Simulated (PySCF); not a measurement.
**One molecule, many functionals**

Compound: C₂H₁₁BP₂Si.
SMILES: `CB(C)P[SiH2]P`

Linear-response calculations in the def2-SVPD basis (PySCF; singlets by full response, triplets Tamm–Dancoff, core orbitals frozen in the response; HF means time-dependent Hartree–Fock). 'Strongest' is the level of largest summed f among the singlets computed (10 roots, of which the last may lack a degenerate partner); it can jump between rows when another state enters that window. S1 is the lowest singlet of each run and needn't be the same state throughout; f(S1) is that of one state. Isolated species at its PBE0-D3(BJ)/def2-SVP geometry (one conformer only).

```
functional                               kind  S1 (eV)  f(S1)  strongest (eV)  T1 (eV)  HOMO (eV)  gap (eV)  ionisation energy, ΔSCF (eV)
       LDA                                LDA     4.19  0.019            5.62     3.66      -6.07      3.86                          8.56
       PBE                                GGA     4.28  0.021            5.72     3.66      -5.99      3.97                          8.44
     B3LYP  global hybrid, 20% exact exchange     4.67  0.031            6.55     4.01      -6.81      5.52                          8.67
      PBE0  global hybrid, 25% exact exchange     4.76  0.030            6.35     4.01      -7.01      5.90                          8.69
 BHandHLYP  global hybrid, 50% exact exchange     5.14  0.033            6.74     4.40      -7.91      7.82                          8.74
   wB97X-D             range-separated hybrid     5.02  0.033            6.67     4.35      -8.77      9.46                          8.85
   LC-wPBE             range-separated hybrid     5.22  0.028            6.85     4.40      -9.50     10.55                          8.95
        HF                       Hartree–Fock     5.79  0.031            7.21     4.80      -9.32     11.43                   not settled
```

Question: What does CAM-B3LYP (range-separated hybrid) give?

Answer: S1 (eV) 4.96, f(S1) 0.032, strongest (eV) 6.60, T1 (eV) 4.25, HOMO (eV) -8.21, gap (eV) 8.21, ionisation energy, ΔSCF (eV) 8.84. S1 runs from 4.19 eV (LDA) to 5.79 eV (HF), a spread of 1.61 eV, while the orbital gap spreads over 7.6 eV. Along PBE (0%), B3LYP (20%), PBE0 (25%), BHandHLYP (50%), HF (100%) S1 rises with the share of exact exchange. −ε(HOMO) comes closest to its own ΔSCF ionisation energy with wB97X-D (-0.07 eV) and misses most with LDA (-2.48 eV). 'Not settled' means that the ion's SCF failed to converge or may have ended in another state than the lowest.

Cost: 9 timed runs behind this (inputs of 17 atoms) took 40 s to 3.7 min of wall time each (median 2.6 min), on one thread of Arm Neoverse V1 or Arm Neoverse V2. Among them: TDDFT HF/def2-SVPD, 40 s; TDDFT BHandHLYP/def2-SVPD, 2.2 min; TDDFT B3LYP/def2-SVPD, 2.4 min; TDDFT PBE0/def2-SVPD, 2.6 min; TDDFT PBE/def2-SVPD, 3.2 min; TDDFT CAM-B3LYP/def2-SVPD, 3.7 min. The times give a sense of scale, and aren't a controlled comparison. The hosts were shared, so the times are rough.
